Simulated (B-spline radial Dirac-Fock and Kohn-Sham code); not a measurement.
Po: scattering cross sections and density moments

System: the Po atom, configuration [Xe] 4f14 5d10 6s1 6p5 (not the ground configuration).

The run's input, task.json:

```json
{"items": [{
  "Z": 84,
  "q": 0,
  "cfg": [[1, 0, 2], [2, 0, 2], [2, 1, 6], [3, 0, 2], [3, 1, 6], [3, 2, 10], [4, 0, 2], [4, 1, 6], [4, 2, 10], [4, 3, 14], [5, 0, 2], [5, 1, 6], [5, 2, 10], [6, 0, 1], [6, 1, 5]],
  "A": 209,
  "rrms": 5.5628,
  "do": ["scatter"],
  "s": [0.0, 0.05, 0.1, 0.15, 0.2, 0.25, 0.3, 0.35, 0.4, 0.45, 0.5, 0.6, 0.7, 0.8, 0.9, 1.0, 1.1, 1.2, 1.4, 1.6, 1.8, 2.0, 2.5, 3.0, 3.5, 4.0, 5.0, 6.0],
  "pz": [0, 0.1, 0.2, 0.3, 0.4, 0.5, 0.6, 0.8, 1.0, 1.2, 1.4, 1.6, 1.8, 2.0, 2.5, 3.0, 4.0, 5.0, 7.0, 10.0, 15.0, 20.0, 30.0, 40.0, 60.0, 100.0],
  "hv_scatter": [1000, 2000, 5000, 10000, 20000, 30000, 100000, 200000]
}]}
```

Launch: `python xray_run.py task.json out`

Calculated with a B-spline atomic structure program, using configuration-average Dirac-Fock orbitals.

* Sum of ⟨r⟩: 51.51 bohr
* Sum of ⟨r²⟩: 79.70 bohr²
* Sum of ⟨1/r⟩: 671.82 per bohr
* Langevin diamagnetic susceptibility: -63.1 × 10⁻⁶ cm³/mol
* Lamb shielding (α²/3)Σ⟨1/r⟩: 11930 ppm

Coherent scattering is the Thomson cross section weighted by f₀², without anomalous dispersion; incoherent scattering is Klein-Nishina weighted by S. The Lamb formula is the non-relativistic shielding expression. Electron correlation is left out.

```tsv
hν (keV)	coherent (b)	incoherent (b)	incoherent per electron (b)
1	4502	1.360	0.0162
2	4093	3.569	0.0425
5	2948	9.121	0.109
10	1801	16.01	0.191
20	853.2	24.24	0.289
30	502.1	28.90	0.344
100	78.07	34.85	0.415
200	23.04	31.55	0.376
```

Incoherent scattering overtakes coherent scattering between 100 and 200 keV.
